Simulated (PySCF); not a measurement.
Someone meant to run PySCF with DF-MP2/def2-SVP on CH3Cl2Si (SMILES C[Si](Cl)Cl), doublet, geometry from GFN2-xTB.

PySCF was given this input:
```python
from pyscf import gto, scf, mp

mol = gto.Mole()
mol.atom = '''
    C    -2.01490851   -0.50472594   -0.01012499
    Si   -0.22990276   -0.09874099   -0.53348346
    Cl    1.06005785   -1.41882571    0.33601417
    Cl    0.25958269    1.78170188    0.08859915
    H    -2.10708185   -0.44400896    1.07351521
    H    -2.29674126   -1.50718374   -0.31549473
    H    -2.72197639    0.19302733   -0.44692861
'''
mol.basis = 'def2-svp'
mol.spin = 1
mol.verbose = 3
mol.build()

mf = scf.UHF(mol)
mf = mf.density_fit(auxbasis='def2-universal-jkfit')
mf.kernel()

pt = mf.MP2(frozen=16)
pt.kernel()
print('E(MP2) = %.10f' % pt.e_tot)
```

It wrote (shortened):

```
converged SCF energy = -1247.21323250509  <S^2> = 0.75346691  2S+1 = 2.0034639
E(DFUMP2) = -1247.72636299484  E_corr = -0.513130489757635
E(SCS-DFUMP2) = -1247.71450089723  E_corr = -0.501268392144005
E(MP2) = -1247.7263629948
```

**Question.** Why isn't this the intended calculation, and what should change?

**Answer.** frozen was passed through mf.MP2(...) on a density-fitted mean field, where PySCF 2.14.0 silently drops it, so all electrons are correlated and the 16 core orbitals are not frozen. The run ends without an error, but with the wrong result: -1247.72636 Eh against -1247.69650 Eh for the correct input (-18.74 kcal/mol). Signs: MP2 correlation energy -0.5131 Eh in place of -0.4833 Eh. Mend: mp.MP2(mf, frozen=16).
```diff
-pt = mf.MP2(frozen=16)
+pt = mp.MP2(mf, frozen=16)
 pt.kernel()
```
